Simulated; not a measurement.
Values are calculated unless marked as measured or tabulated.
Isoelectronic series with 40 electrons, all held in the configuration [Kr] 4d4, which need not be the ground one along the series. Code: a radial shooting solver on a logarithmic mesh with Libxc functionals. Model: Dirac Kohn-Sham, LDA (Slater exchange, Perdew-Wang correlation), spin-unpolarised, spherical densities, point nucleus; open shells fill j = l - 1/2 first. Total energies (hartree) and mean radii <r> (bohr) (* marks an orbital that is empty in some or all of the ions):

| ion | E (hartree) | 4d5/2* | 4d3/2 | 4p3/2 | 4p1/2 |
|---|---|---|---|---|---|
| Fr47+ | -22794.4303 | 0.3364 | 0.3295 | 0.3422 | 0.3172 |
| Th50+ | -24733.8863 | 0.3203 | 0.3133 | 0.3264 | 0.3006 |
| Np53+ | -26781.3480 | 0.3057 | 0.2986 | 0.3118 | 0.2852 |
| Cm56+ | -28943.4830 | 0.2924 | 0.2851 | 0.2985 | 0.2710 |
| Es59+ | -31228.1543 | 0.2802 | 0.2727 | 0.2861 | 0.2577 |
| No62+ | -33644.7460 | 0.2689 | 0.2613 | 0.2747 | 0.2452 |
| Db65+ | -36204.6160 | 0.2585 | 0.2507 | 0.2641 | 0.2335 |
| Hs68+ | -38921.7436 | 0.2489 | 0.2409 | 0.2542 | 0.2223 |
| Rg71+ | -41813.6826 | 0.2399 | 0.2317 | 0.2450 | 0.2118 |
| Fl74+ | -44903.0232 | 0.2316 | 0.2232 | 0.2363 | 0.2016 |
| Ts77+ | -48219.7380 | 0.2238 | 0.2152 | 0.2282 | 0.1919 |

Run times: 11 timed runs behind this took 0.11 to 0.12 s of wall time each (median 0.11 s), on one thread (processor not recorded).
